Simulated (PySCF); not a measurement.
CHAlFNO (SMILES O=C=[N][AlH][F]), singlet, geometry from GFN2-xTB (such geometries of metal compounds can be far from the true shape).

Input for PySCF:
```python
from pyscf import gto, scf, dft, solvent

mol = gto.M(
    atom='''
Al   -0.14510101   -0.59537153   -1.10923424
F    -1.72944009   -0.77278309   -1.49674062
H     0.89383267   -1.12457273   -2.05201143
N     0.36054227    0.20889767    0.40064286
C     0.77511494    0.73560840    1.39253591
O     1.17286947    1.24293955    2.34787583
''',
    basis='cc-pvdz',
    verbose=4,
)

mf = dft.RKS(mol)
mf.xc = 'pbe'
mf = mf.PCM()
mf.with_solvent.method = 'C-PCM'
mf.with_solvent.eps = 4.7113
mf.kernel()
```

What is the computed total energy (PBE/cc-pVDZ, C-PCM(chloroform) (PySCF))?

-510.6715 Eh

Give the Mulliken (on the basis functions themselves) charges in atom order at the level PBE/cc-pVDZ, C-PCM(chloroform).

Al1 0.69, F2 -0.36, H3 -0.10, N4 -0.26, C5 0.17, O6 -0.14

Predict the nuclear repulsion energy from PBE/cc-pVDZ, C-PCM(chloroform).

179.8355 Eh
